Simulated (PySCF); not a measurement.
# Ionisation energy of Rf(75+) by level of theory

Rf(75+) [Ar] 3d10 4s1 (2S) → Rf(76+) [Ar] 3d10 (1S), as a difference of total energies. All numbers are calculated (PySCF 2.14, the spin-free X2C one-electron Hamiltonian (Gaussian nucleus), in an even-tempered Gaussian basis (17 s from 14 bohr⁻², ratio 2.5; 14 p from 19 bohr⁻², ratio 2.5; 7 d from 33 bohr⁻², ratio 2.5; 4 f from 81 bohr⁻², ratio 2.7; 4 g from 120 bohr⁻², ratio 2.7)). Correlated levels: outer shells: [Ne] frozen; virtual orbitals above 40 to 60 times the deepest correlated orbital energy dropped. The calculations carry no spin-orbit coupling.

```json
{"method": "UHF", "ionisation energy (eV)": "6563.3"}
{"method": "LDA", "ionisation energy (eV)": "6575.2"}
{"method": "PBE", "ionisation energy (eV)": "6578.3"}
{"method": "PBE0", "ionisation energy (eV)": "6574.8"}
{"method": "r2SCAN", "ionisation energy (eV)": "6568.1"}
{"method": "BP86", "ionisation energy (eV)": "6576.7"}
{"method": "PBEsol", "ionisation energy (eV)": "6575.4"}
{"method": "MP2 (outer shells)", "ionisation energy (eV)": "6565.1"}
{"method": "SCS-MP2 (outer shells)", "ionisation energy (eV)": "6564.7"}
```

Breit and QED terms and the two-electron picture change are absent.

For comparison: 6570 ± 100 eV (theoretical estimate listed by NIST; NIST Atomic Spectra Database, ionization energies).
